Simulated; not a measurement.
`C=C[SiH2]O[SiH2]F` + `N[SiH3]` → `C=C[SiH2]N[SiH3]` + `O[SiH2]F`  (ligand exchange at the Si–O bond)

Calculated with an electronic-structure code (gas phase, PBE0-D4/def2-TZVP geometries, no zero-point term in ΔE). CCSD(T)/CBS adds triple-zeta CCSD(T) − MP2 to the extrapolated MP2 energy (def2 sets, frozen cores). This one scheme is used for every species. Functionals use def2-TZVPP. B3LYP here is the variant with VWN-RPA as its local correlation; programs differ in this. HSE06 is defined as in plane-wave codes. Each species was taken in one conformer, which may not be the lowest.

Q: Is it downhill or uphill in electronic energy at CCSD(T)/CBS, and by how much? (Estimate.)

A: The calculation gave: Uphill: ΔE = +47.2 kJ/mol.

Q: What do these levels give: PBE-D4, HSE06-D4, revPBE, B3LYP, r2SCAN0, HSE06, LC-ωPBE, RPA@PBE/def2-TZVPP, HF/def2-SVP, MP2/def2-SVP, SCS-MP2/def2-TZVPP, CCSD/CBS(def2)? (Estimate.)

A: Computed: PBE-D4 41.5, HSE06-D4 44.1, revPBE 43.1, B3LYP 52.0, r2SCAN0 49.6, HSE06 44.5, LC-ωPBE 46.6, RPA@PBE/def2-TZVPP 46.7, HF/def2-SVP 56.8, MP2/def2-SVP 43.8, SCS-MP2/def2-TZVPP 48.5, CCSD/CBS(def2) 49.7 kJ/mol.

Q: What do rigid-rotor, harmonic-oscillator terms from PBE0-D4/def2-TZVP frequencies (298.15 K, 1 bar) make of the CCSD(T)/CBS value? (Estimate.)

A: The calculation gave: ΔZPE = -0.3 kJ/mol, ΔH = +46.1 kJ/mol, ΔS = -7 J/(mol·K), ΔG = +48.1 kJ/mol. Modes under 50 cm⁻¹ make the entropy rough.

Largest T1 diagnostic among the species: 0.012.

From BLYP to BHLYP (50 % exact exchange), in def2-TZVPP and without D4, ΔE moves by +5.0 kJ/mol. In def2-TZVPP, CCSD(T) changes the Hartree–Fock value by −14.4 kJ/mol (the triples alone add −2.4 kJ/mol) and MP2 by −15.9 kJ/mol.

Wall times of runs on species here (6 to 14 atoms): HSE06-D4/def2-TZVPP single point, 1.7 s on 2 threads; PBE0-D4/def2-TZVP vibrational analysis (4 runs), 15 s to 3.1 min each on 2 to 4 threads, plus one NVIDIA H100 GPU for one of the runs. The processor was Arm Neoverse V2 (where recorded). Some hosts and some GPUs were shared with other jobs. The program was a development build.
